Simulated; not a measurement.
Species: the thorium ion Th4+. Configuration: [Rn] (the NIST ground configuration).

All-electron calculation, scalar-relativistic Kohn-Sham, SCAN, spin-polarised, spherical densities, finite nucleus; meta-GGA in the generalised Kohn-Sham scheme; Fermi nuclear charge, rms radius 5.7848 fm. Program: a radial shooting solver on a logarithmic mesh with Libxc functionals.

Energy parts (hartree):
total: -26435.1310
kinetic: 30782.2061
electron-nucleus: -66529.6333
Hartree: 9766.2757
exchange-correlation: -453.9795

Orbitals (lengths in bohr, moments of r in powers of bohr):
| orbital | occ. | eigenvalue (hartree) | <r> | <1/r> |
|---|---|---|---|---|
| 1s | 2 | -4044.820 | 0.01410 | 117.9 |
| 2s | 2 | -752.3873 | 0.05920 | 27.81 |
| 2p | 6 | -630.0679 | 0.05486 | 23.49 |
| 3s | 2 | -190.0769 | 0.1526 | 10.27 |
| 3p | 6 | -155.7671 | 0.1564 | 9.050 |
| 3d | 10 | -124.8220 | 0.1423 | 8.409 |
| 4s | 2 | -49.00627 | 0.3316 | 4.468 |
| 4p | 6 | -37.74186 | 0.3560 | 3.958 |
| 4d | 10 | -25.98225 | 0.3705 | 3.572 |
| 4f | 14 | -13.43940 | 0.3703 | 3.220 |
| 5s | 2 | -11.76642 | 0.6985 | 1.986 |
| 5p | 6 | -8.34096 | 0.7845 | 1.723 |
| 5d | 10 | -4.60413 | 0.9276 | 1.423 |
| 6s | 2 | -2.91207 | 1.527 | 0.8592 |
| 6p | 6 | -2.04396 | 1.805 | 0.7136 |

The highest occupied level is 6p at -55.619 eV. For comparison, the ionisation energy in NIST's Atomic Spectra Database is 58 eV (theoretical). In exact Kohn-Sham theory the highest level is minus the ionisation energy, but local and semilocal functionals leave it too shallow, through self-interaction and a potential that decays too fast; potentials with the right tail come closer. Summed over all electrons, <r^2> = 47.41 bohr^2, which gives a Langevin (diamagnetic) susceptibility term of -37.5 x 10^-6 cm^3/mol. The electron density at the nucleus is 5.725e+06 e/bohr^3 (large components only).

Beside tabulated values, note that scalar-relativistic runs lack spin-orbit coupling.

The calculation behind this needed 0.31 s (wall time) on one thread (processor not recorded).
